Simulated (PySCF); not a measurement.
# Correlation energy of Fm⁸³⁺ (fermium, charge +83)

[Ne] 3s2 3p5, 2P determinant. All numbers are calculated (PySCF 2.14, scalar relativity by spin-free X2C-1e, in an uncontracted even-tempered set (16 s from 31 bohr⁻², ratio 2.5; 13 p from 40 bohr⁻², ratio 2.5; 4 d from 160 bohr⁻², ratio 2.7; 4 f from 240 bohr⁻², ratio 2.7)). Frozen: 1s2; 15 electrons correlated; the 18 highest virtual orbitals of each spin left out.

```json
{"level": "CCSD", "correlation energy (mhartree)": "-724.92"}
{"level": "(T)", "correlation energy (mhartree)": "-0.31"}
{"level": "CCSD(T)", "correlation energy (mhartree)": "-725.23"}
```

Diagnostics: T1 = 0.00011, D1 = 0.0005, largest double amplitude 0.009.

Spin-orbit coupling, absent here, splits the open shell strongly.

Cost of the coupled-cluster step: of the order of 90 core-seconds, for 15 correlated electrons.

Iterations:

```
CC2 = 0
CCSD nocc = (np.int64(8), np.int64(7)), nmo = (84, 84)
frozen orbitals [[0, 85, 86, 87, 88, 89, 90, 91, 92, 93, 94, 95, 96, 97, 98, 99, 100, 101, 102], [0, 85, 86, 87, 88, 89, 90, 91, 92, 93, 94, 95, 96, 97, 98, 99, 100, 101, 102]]
max_cycle = 100
direct = 0
conv_tol = 1e-08
conv_tol_normt = 1e-06
diis_space = 8
diis_start_cycle = 0
Init t2, MP2 energy = -0.718585056643992
Init E_corr(UCCSD) = -0.718585056643992
cycle = 1  E_corr(UCCSD) = -0.724317126455673  dE = -0.00573206981  norm(t1,t2) = 0.00181337
cycle = 2  E_corr(UCCSD) = -0.724871349301987  dE = -0.000554222846  norm(t1,t2) = 0.00016168
cycle = 3  E_corr(UCCSD) = -0.724917928453261  dE = -4.65791513e-05  norm(t1,t2) = 1.57503e-05
cycle = 4  E_corr(UCCSD) = -0.72491770252156  dE = 2.25931701e-07  norm(t1,t2) = 3.39929e-07
cycle = 5  E_corr(UCCSD) = -0.72491770007116  dE = 2.45040044e-09  norm(t1,t2) = 5.17614e-09
UCCSD converged
E(UCCSD) = -25527.18251031548  E_corr = -0.7249177000711595
UCCSD(T) correction = -0.000312426103479568
```

At this charge the one-electron X2C treatment keeps the bare 1/r₁₂, with no two-electron picture change or Breit term. The effect here is smaller than on the frozen 1s shell; and a scalar Hamiltonian misses the large spin-orbit splitting of the p shells, which matters for ns² → np² pairs.
